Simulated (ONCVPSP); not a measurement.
## Pseudopotential generation for cerium: ONCV, PBE, fully relativistic.

ONCVPSP 4.0.1 input, shortened (lines: element, Z, core and valence counts, functional; n l f; lmax; l rc ep ncon nbas qcut; lloc lpopt rc5 dvloc0; l nproj debl; icmod fcfact rcfact), PBE, fully relativistic:

```
  Ce 58.00    9    4        4      upf
    1    0    2.00
    2    0    2.00
    2    1    6.00
    3    0    2.00
    3    1    6.00
    3    2   10.00
    4    0    2.00
    4    1    6.00
    4    2   10.00
    4    3    2.00
    5    0    2.00
    5    1    6.00
    6    0    2.00
    3
    0    2.15    0.00    3    7    6.90
    1    1.95    0.00    4    8    4.50
    2    2.35    0.09    3    6    4.50
    3    1.30    0.00    3    7   12.60
    4    5    1.10   -1.00
    0    2    3.70
    1    2    2.10
    2    2    1.10
    3    3    3.60
    1    0.15    0.00
```

Open shells are filled in proportion to 2j + 1.

All-electron outer shells of the reference configuration (PBE, scalar-relativistic, ld1.x):

| shell | level (eV) | outermost node (bohr) | outermost maximum (bohr) |
| --- | --- | --- | --- |
| 5s | -37.54 | 0.76 | 1.39 |
| 5p | -20.80 | 0.81 | 1.57 |
| 6s | -3.42 | 1.86 | 3.91 |
| 4f | -0.63 | – | 0.72 |

Question: Does this generation succeed?

Answer: No. ONCVPSP 4.0.1 stopped with "ERROR pspot: first pseudo wave function has node, program will stop": the optimised pseudo-wave of the first projector has a node, so the radial equation cannot be inverted for a potential. It happened in the s channel.

Time and hardware: the ONCVPSP run behind this lasted 0.31 s of wall time on one thread (processor not recorded).
